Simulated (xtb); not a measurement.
H8As2Ga2, singlet, at the geometry of the source list (GFN-xTB shapes and energies of metal compounds can be far from the true ones); GFN2-xTB in xtb 6.7.1.

Starting point, a job that works:

The xtb input:
```
$ xtb mol.xyz --gfn 2 --chrg 0 --uhf 0 --json

# file mol.xyz
12

Ga     0.79620000     1.01050000    -0.81540000
Ga    -0.95890000    -0.91900000     0.20920000
As     0.30940000     3.33120000    -0.42810000
H      1.22040000     3.26840000     0.78030000
H     -0.82650000     2.80440000     0.41460000
H      0.67780000     0.00360000     0.71830000
H      1.78230000     0.08820000    -1.67280000
As    -0.52040000    -3.24380000    -0.20680000
H     -0.58270000    -3.51840000     1.28260000
H      0.94220000    -2.89170000    -0.06870000
H     -1.96990000    -0.04160000     1.07750000
H     -0.86980000     0.10810000    -1.29070000
```

It converges to -11.17534 Eh.

Edit:
```diff
-H      0.67780000     0.00360000     0.71830000
+H     0,67780000    0.00360000    0.71830000
```

### Question
What does the program do after this edit?

### Answer
A coordinate of atom 6 has a decimal comma. The run ends without an error, but with the wrong result: -11.14718 Eh against -11.17534 Eh for the correct input (17.67 kcal/mol). Signs: gap 3.50 eV in place of 3.75 eV; gradient norm 0.093 Eh/bohr in place of 0.002 Eh/bohr.

Edit:
```diff
 # file mol.xyz
-12
+13
```

### Question
What does the program do after this edit?

### Answer
The first line of the XYZ file counts one atom too many. The program stops before any SCF cycle: `-1- Error: Atom number missmatch in xyz file`.

Edit:
```diff
 # file mol.xyz
-12
+11
-H      1.78230000     0.08820000    -1.67280000
```

### Question
What happens when this is run?

### Answer
The line of atom 7 (H) was lost. The run ends without an error, but with the wrong result: -10.62961 Eh against -11.17534 Eh for the correct input (342.5 kcal/mol). Signs: gap 2.87 eV in place of 3.75 eV; gradient norm 0.046 Eh/bohr in place of 0.002 Eh/bohr.

Edit:
```diff
-$ xtb mol.xyz --gfn 2 --chrg 0 --uhf 0 --json
+$ xtb mol.xyz --gfn 2 --chrg 0 --uhf 0 --charge=0 --json
```

### Question
Predict the outcome of the edited job.

### Answer
An option is misspelt. The program ignores the option; the run is otherwise unchanged.
